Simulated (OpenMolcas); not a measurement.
Pa3+ in CaO

Pa3+ with its 6 nearest oxide ions at 2.415 Å, on the Ca site of CaO (a = 4.8105 Å, distance in the model lattice 2.405 Å). The rest of the host is ab initio model potentials to 7.6 Å, with orthogonalisation functions on the cations behind the ligands, and point charges beyond; the distance is set by hand and nothing relaxes, and no local charge compensation is placed. Ligand basis ANO-RCC-VDZP.
```
Pa    0.0000    0.0000    0.0000
O     2.4150    0.0000    0.0000
O     0.0000    2.4150    0.0000
O    -2.4150    0.0000    0.0000
O     0.0000   -2.4150    0.0000
O     0.0000    0.0000    2.4150
O     0.0000    0.0000   -2.4150
```

```json
{
  "Program": "OpenMolcas",
  "Method": "CASSCF",
  "Basis": "ANO-RCC-VDZP [8s7p5d3f1g]",
  "Scalar Hamiltonian": "DKH2, point nucleus",
  "Active space": "2 electrons in 7 orbitals (5f)",
  "State averaging": "2S+1 = 3 even, 21 roots; 2S+1 = 1 even, 28 roots kept (CI in the orbitals of an earlier block)",
  "Spin-orbit coupling": "state interaction with AMFI integrals over the reference wave functions"
}
```

The lowest spin-free states (labels of O, the rotations of Oh), above the lowest:

```
State  Degeneracy  E (cm-1)  Free-ion L (%)
  3T1           3       0.0          H (90)
  3T1           3      2304          H (57)
  3T2           3      2435          H (95)
  1A1           1      3133          G (78)
   3E           2      5140         H (100)
  1T1           3      5229          G (85)
   1E           2      6125          G (93)
  3T2           3      8178          F (95)
  3T1           3      8772          H (50)
  1T2           3      9052          G (91)
  3A2           1      9798         F (100)
  1T2           3     14099          D (91)
  1T2           3     18236          I (95)
   1E           2     18325          D (69)
  1T1           3     18555          I (85)
  1A1           1     18653          I (80)
  1A2           1     21131         I (100)
  3T1           3     21891          P (93)
  1T2           3     23667          I (88)
   1E           2     25809          I (65)
```

The lowest levels with spin-orbit coupling:

| E (cm-1) | Degeneracy | Label | 2S+1 | J | |mJ| (%) |
| --- | --- | --- | --- | --- | --- |
| 0.0 | 1 | A1 | 3 (89 %) | 4.06 | 0 (58) |
| 1470 | 3 | T1 | 3 | 4.15 | 1 (55) |
| 1924 | 2 | E | 3 | 3.86 | 2 (49) |
| 3847 | 3 | T2 | 3 | 3.66 | 3 (36) |
| 5275 | 3 | T2 | 3 | 4.78 | 2 (31) |
| 5853 | 3 | T1 | 3 (90 %) | 4.87 | 1 (36) |
| 6081 | 2 | E | 3 | 4.10 | 2 (50) |
| 6981 | 3 | T1 | 3 | 4.44 | 3 (40) |
| 7132 | 1 | A1 | 1 (51 %) | 4.54 | 0 (50) |
| 8974 | 2 | E | 3 | 5.72 | 0 (41) |
| 9092 | 3 | T2 | 3 | 4.78 | 1 (31) |
| 9333 | 3 | T2 | 3 | 4.33 | 1 (54) |
| 9587 | 1 | A2 | 3 | 5.14 | 2 (80) |
| 9810 | 2 | E | 3 (57 %) | 3.67 | 2 (49) |
| 10019 | 3 | T1 | 3 (74 %) | 4.83 | 1 (34) |
| 11282 | 3 | T2 | 3 (85 %) | 4.51 | 1 (38) |
| 11425 | 1 | A1 | 3 (62 %) | 4.80 | 4 (55) |
| 11619 | 3 | T1 | 3 (71 %) | 4.14 | 3 (32) |
| 11925 | 2 | E | 3 (70 %) | 4.23 | 2 (48) |
| 12819 | 1 | A2 | 3 | 4.20 | 2 (89) |

Powder χT (cm3 K/mol): 0.00224 at 2 K, 0.0112 at 10 K, 0.0561 at 50 K, 0.112 at 100 K, 0.224 at 200 K, 0.337 at 300 K. The effective moment at 300 K is 2.828 √(χT) = 1.64 μB.

Hund's rules give f2 the level 3H4 with g = 0.800, so an isolated free-ion multiplet has χT = g² J(J+1) / 8 = 1.600 cm3 K/mol. The computed 0.337 at 300 K differs by -79 %, through the field's splitting, the mixing of terms and any other multiplet in reach.

Metal share of the active 5f orbitals (Löwdin): 94, 94, 94, 98, 98, 98, 100 %; Mulliken charge of the metal 2.06.

Without dynamic correlation the ligand-field splitting of an f shell can come out too small, at times by half. No measured value stands beside these numbers; the geometry was set by hand and not optimised.

Run time: the OpenMolcas run behind this (19 atoms in its input) took 43 s of wall time on one thread of Arm Neoverse V1. Launch command: `OMP_NUM_THREADS=1 MOLCAS_MEM=2457 MOLCAS_PROJECT=a pymolcas a.inp > a.log`. The machine was shared, so the time is rough.
